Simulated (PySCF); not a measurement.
A species of formula C7H13N3 has this rotational fingerprint, computed with PBE0/pcSseg-1 in PySCF (dipole) on a GFN2-xTB geometry, gas phase:

| Quantity | Value |
| --- | --- |
| Rotational constants | A = 2020, B = 1175, C = 892.0 MHz |
| Dipole components | \|μa\| = 0.89 D, \|μb\| = 4.51 D, \|μc\| = 0.01 D |
| Inertial defect | -113.76 u·Å² |
| κ | -0.50 |

Problem. Which candidate fits, each taken in the one conformer that was computed?
A. `[CH3:1][c:2]1[cH:3][n:4][n:5][n:6]1[CH2:7][CH:8]([CH3:9])[CH3:10]` with N5–N6–C7–C8 91°, N6–C7–C8–C9 -67°
B. `[CH3:1][CH2:2][C:3]([CH3:4])([CH3:5])[n:6]1[cH:7][n:8][n:9][cH:10]1` with C1–C2–C3–C4 -62°, C2–C3–N6–C7 -123°
C. `[CH3:1][CH2:2][C@H:3]([CH3:4])[n:5]1[n:6][n:7][cH:8][c:9]1[CH3:10]` with C1–C2–C3–C4 -175°, C2–C3–N5–N6 59°
D. `Cc1cn(C(C)(C)C)nn1`
E. `[CH3:1][C:2]([CH3:3])([CH3:4])[CH2:5][n:6]1[cH:7][cH:8][n:9][n:10]1` with C2–C5–N6–C7 96°
F. `Cc1[nH]nnc1C(C)(C)C`

Solution. F. It is Cc1[nH]nnc1C(C)(C)C, an asymmetric top, point group C1. The candidates at the same level (rigid rotor, commonest isotopes):

| SMILES | A (MHz) | B (MHz) | C (MHz) | μa (D) | μb (D) | μc (D) | Δ (u·Å²) | point group | rotor |
| --- | --- | --- | --- | --- | --- | --- | --- | --- | --- |
| CCC(C)(C)n1cnnc1 | 2074 | 1068 | 994.6 | 6.54 | 1.06 | 0.00 | -208.53 | C1 | asymmetric top |
| Cc1[nH]nnc1C(C)(C)C | 2020 | 1175 | 892.0 | 0.89 | 4.51 | 0.01 | -113.76 | C1 | asymmetric top |
| Cc1cnnn1CC(C)C | 2339 | 952.4 | 757.8 | 2.43 | 4.42 | 0.29 | -79.81 | C1 | asymmetric top |
| Cc1cn(C(C)(C)C)nn1 | 2893 | 882.1 | 797.4 | 2.23 | 3.78 | 0.00 | -113.86 | Cs | near-prolate asymmetric top |
| CC(C)(C)Cn1ccnn1 | 2970 | 879.4 | 821.1 | 2.85 | 3.48 | 0.69 | -129.36 | C1 | near-prolate asymmetric top |
| CC[C@H](C)n1nncc1C | 1798 | 1080 | 1018 | 1.85 | 3.95 | 2.19 | -252.49 | C1 | asymmetric top |

`CC(C)(C)Cn1ccnn1` has A 47 % too high; `CC[C@H](C)n1nncc1C` has C 14 % too high; `Cc1cnnn1CC(C)C` has B 19 % too low; `CCC(C)(C)n1cnnc1` has C 11 % too high; `Cc1cn(C(C)(C)C)nn1` has A 43 % too high. No structure here is proved a minimum.

Run times: 6 timed runs behind this (PBE0/pcSseg-1 NMR shielding; inputs of 23 atoms) took 47 s to 2.5 min of wall time each (median 95 s), on one thread of Arm Neoverse V1 or Intel Xeon 6975P-C (where recorded). Some hosts were shared with other jobs.
